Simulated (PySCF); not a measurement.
NMR data simulated for an unnamed compound:

¹H NMR (400 MHz, computed): δ 9.92 (s, 1H), 7.57 (d, J = 2.0 Hz, 1H), 7.36 (d, J = 4.1 Hz, 1H), 6.63 (dd, J = 4.1, 2.0 Hz, 1H).

¹³C{¹H} NMR (computed): δ 169.6 (CH), 152.9 (C), 143.3 (CH), 112.8 (CH), 111.5 (CH).

Calculated, not measured (PySCF): B3LYP/pcJ-1 coupling constants (without the spin–dipole term), GIAO KT3/pcSseg-2 shieldings, PBE0-D3(BJ)/def2-SVP structure. One conformer, non-relativistic Hamiltonian, gas phase.

References, each an isolated molecule treated in the same way: TMS for ¹H (σ = 31.35 ppm), ¹³C (σ = 181.31 ppm).

**Question.** Which of these does the molecule contain: a methoxy group, a ketone, an aldehyde, a heteroaromatic ring, an ester?

**Answer.** 
- A methoxy group: no.
- A ketone: no.
- An aldehyde: yes (δC 169.6; δH 9.92 (s)).
- A heteroaromatic ring: yes.
- An ester: no.

The data belong to SMILES c1ccc(C=O)o1, C5H4O2; they needn't prove each group on their own.

Carbon signals by region: 1 in the far downfield region (above 160 ppm), 4 in the sp2 and nitrile region (100–160 ppm). Above 160 ppm: 169.6, aldehyde carbonyl carbon.

Multiplet labels drop couplings under 1 Hz and merge nearly equal ones. Unscaled 3J(H,H) at this level run about 10 % above measured values. Shifts are as computed, not scaled to solution data. Of 1211 compounds with measured shifts, 218 miss one by over three times the rms of a fit or turn the order of signals round; such compounds aren't used in these exercises.

Wall times with 11 atoms in the input: B3LYP/pcJ-1 indirect spin-spin coupling, 25 s; KT3/pcSseg-2 NMR shielding, 54 s. They ran on one thread (processor not recorded). Each time covers all that its run computed.
